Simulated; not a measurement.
Reactions of C3H8SSi (`C=C(C)S[SiH3]`).

Isolated molecules relaxed with PBE0-D4/def2-TZVP; ΔE leaves out vibrations. CCSD(T)/CBS adds triple-zeta CCSD(T) − MP2 to the extrapolated MP2 energy (def2 sets, frozen cores). This one scheme is used for every species, atoms too. Functionals use def2-TZVPP. Open shells (•) are unrestricted, without spin–orbit coupling. Spin–orbit coupling would lower the free atoms: a little for C, S, Si. Bonds to Ga are less sure, by a few kJ/mol each and by 10 to 20 or more in all where they break to atoms, as the def2 sets lack core-valence functions. Scalar relativity is left out up to krypton. One conformer a species, not always the lowest.

```json
{"reaction": "`C=C(C)S[SiH3]` → 3 C• + 8 H• + S• + Si•", "MP2/CBS(def2) (kcal/mol)": "1155.2", "ωB97M-V (kcal/mol)": "1148.3", "CCSD(T)/CBS(def2) (kcal/mol)": "1144.4"}
{"reaction": "`C=C(C)S[SiH3]` → `C=C([SiH3])SC`", "MP2/CBS(def2) (kcal/mol)": "17.6", "ωB97M-V (kcal/mol)": "16.8", "CCSD(T)/CBS(def2) (kcal/mol)": "16.9"}
{"reaction": "`C=C(C)S[SiH3]` → `C=CCS[SiH3]`", "MP2/CBS(def2) (kcal/mol)": "3.3", "ωB97M-V (kcal/mol)": "2.6", "CCSD(T)/CBS(def2) (kcal/mol)": "2.5"}
{"reaction": "`C=C(C)S[SiH3]` + `[CH3][GaH][CH3]` → `C[CH2][GaH][CH3]` + `C=CS[SiH3]`", "MP2/CBS(def2) (kcal/mol)": "7.6", "ωB97M-V (kcal/mol)": "7.1", "CCSD(T)/CBS(def2) (kcal/mol)": "6.6"}
```

Largest T1 diagnostic: 0.012, for `C=C([SiH3])SC`.

Wall times of runs on species here (10 to 13 atoms): PBE0-D4/def2-TZVPP single point (6 runs), 1.9 to 4.5 s each; wB97M-V/def2-TZVPP single point (6 runs), 8 to 17 s each; PBE0-D4/def2-TZVP relaxation (6 runs), 34 s to 1.8 min each; CCSD(T)/def2-TZVPP single point (6 runs), 32 s to 4.2 min each. They ran on 2 to 4 threads of Arm Neoverse V1 or Arm Neoverse V2 (where recorded). Some hosts were shared, and the program was a development build.
